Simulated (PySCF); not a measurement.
Intended: H$_{3}$Si (SMILES [SiH3]), doublet, at a GFN2-xTB geometry, BLYP/6-31G in PySCF.

The PySCF input:
```python
from pyscf import gto, scf, dft

mol = gto.Mole()
mol.atom = '''
Si
H  1 1.449152
H  4 1.449152 2 115.329522
H  1 1.449152 3 115.329522 2 138.392648
'''
mol.basis = '6-31g'
mol.charge = 0
mol.spin = 1
mol.verbose = 4
mol.build()

mf = dft.UKS(mol)
mf.xc = 'blyp'
mf.kernel()
```

What the program printed (banner, timings and long lists left out):

```
Traceback (most recent call last):
  File "input.py", line 14, in <module>
  File "site-packages/pyscf/gto/mole.py", line 2558, in build
  File "site-packages/pyscf/gto/mole.py", line 392, in format_atom
  File "site-packages/pyscf/gto/mole.py", line 4050, in from_zmatrix
IndexError: list index out of range
```

**Question.** Why isn't this the intended calculation, and what should change?

**Answer.** Row 3 of the Z-matrix refers to an atom that comes later. The program stops before any SCF cycle: `IndexError: list index out of range`. Mend: refer to earlier atoms only.
```diff
 H  1 1.449152
-H  4 1.449152 2 115.329522
+H  1 1.449152 2 115.329522
 H  1 1.449152 3 115.329522 2 138.392648
```
The mended run converges to -291.16907 Eh.
